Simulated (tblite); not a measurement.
Compound: C6H5ClO2 (charge +1 and doublet state).
Z-matrix (Å and degrees, GFN2-xTB geometry), rows numbered from 1:
```
O 
C   1  1.3141
C   2  1.4531  1  115.92
O   3  1.3046  2  116.63  1    -0.07
C   3  1.4070  2  118.89  1  -179.93
C   5  1.3692  3  120.84  2    -0.12
C   6  1.4196  5  120.18  3     0.07
Cl  7  1.6925  6  119.03  5  -179.91
C   2  1.3876  1  124.84  3  -179.92
H   1  0.9708  2  114.20  3   179.80
H   4  0.9726  3  114.80  2  -179.79
H   5  1.0807  3  119.07  2   179.81
H   6  1.0788  5  120.62  3  -179.90
H   9  1.0803  2  119.75  1     0.06
```

Computed geometry: GFN2-xTB, gas phase. This method treats the open shell by occupation alone, without spin polarisation.

Take the most abundant isotopes and a rigid rotor. The values belong to one conformer with, in the numbering `[OH:1][C:2]1=[C:3]([OH:4])[CH+:5][CH:6][C:7]([Cl:8])=[CH:9]1`, H–O1–C2–C3 180°, C2–C3–O4–H 180°.

Question: Give the principal moments of inertia and the rotational constants in GHz.

Answer: Ia = 163.04, Ib = 568.38, Ic = 731.42 u·Å²; 505379 MHz·u·Å²/I gives 3100, 889.2 and 691.0 MHz, that is A = 3.0998, B = 0.8892, C = 0.6910 GHz.

Question: What kind of rotor is it?

Answer: An asymmetric top. Ray's parameter κ = (2B − A − C)/(A − C) = -0.835; −1 is the prolate and +1 the oblate limit.

Question: Is it planar, by Δ = Ic − Ia − Ib?

Answer: Planar: Δ = Ic − Ia − Ib = 0.00 u·Å². For a rigid frame Δ = −2 Σ m c², so it vanishes when all atoms lie in the ab plane; here none is more than 0.01 Å from it.

Question: Where do the levels up to J = 5 lie, in cm⁻¹?

Answer: Above 0(0,0):
J = 1: 1(0,1) 0.0527, 1(1,1) 0.1264, 1(1,0) 0.1331
J = 2: 2(0,2) 0.1577, 2(1,2) 0.2252, 2(1,1) 0.2451, 2(2,1) 0.4663, 2(2,0) 0.4667
J = 3: 3(0,3) 0.3141, 3(1,3) 0.3732, 3(1,2) 0.4128, 3(2,2) 0.6244, 3(2,1) 0.6265, 3(3,1) 1.0099, 3(3,0) 1.0099
J = 4: 4(0,4) 0.5208, 4(1,4) 0.5700, 4(1,3) 0.6360, 4(2,3) 0.8349, 4(2,2) 0.8412, 4(3,2) 1.2215, 4(3,1) 1.2216, 4(4,1) 1.7601, 4(4,0) 1.7601
J = 5: 5(0,5) 0.7763, 5(1,5) 0.8153, 5(1,4) 0.9140, 5(2,4) 1.0975, 5(2,3) 1.1118, 5(3,3) 1.4864, 5(3,2) 1.4868, 5(4,2) 2.0246, 5(4,1) 2.0246, 5(5,1) 2.7171, 5(5,0) 2.7171

Question: Estimate the classical rotational partition function at 10 K, 25 K and 500 K.

Answer: Point group Cs, symmetry number σ = 1; q = (√π/σ)·√((kT/h)³/(ABC)), k/h = 20836.6 MHz/K: 3860 at 10 K, 15300 at 25 K, 1370000 at 500 K.

For this open shell read J as N, the rotation without spin; fine and hyperfine splittings come on top. Its GFN2-xTB frequencies are all real (lowest 95 cm⁻¹). Constants of a rigid frame at the computed geometry: no zero-point averaging, no centrifugal distortion.

Wall time of the runs with 14 atoms in the input: GFN2-xTB geometry optimisation, 0.36 s; GFN2-xTB harmonic vibrations run, 0.39 s. They ran on one thread of Arm Neoverse V2. Each time covers all that its run computed. The hosts were shared, so the times are rough.
